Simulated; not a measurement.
Results of a calculation; reference values are marked as such.
All-electron atom: Ba2+ in [Xe]. Level of theory: Dirac Kohn-Sham, PBE, spin-unpolarised, spherical densities, point nucleus (a radial shooting solver on a logarithmic mesh with Libxc functionals).

Spin-orbit splittings of the eigenvalues, e(l+1/2) - e(l-1/2), with zeta = 2 splitting/(2l+1) and mean radii in bohr:

shell,occ.,splitting (eV),zeta (eV),<r> j=l-1/2,<r> j=l+1/2
2p,6,381.7,254.5,0.09193,0.09793
3p,6,73.79,49.19,0.2815,0.2934
3d,10,15.73,6.291,0.2644,0.2681
4p,6,15.38,10.25,0.6969,0.7240
4d,10,2.615,1.046,0.7945,0.8044
4f,0,0.1788,0.05108,1.479,1.501
5p,6,2.118,1.412,1.842,1.920
5d,0,0.1893,0.07570,2.782,2.817

Timing: the calculation behind this took 0.21 s on one thread (processor not recorded).
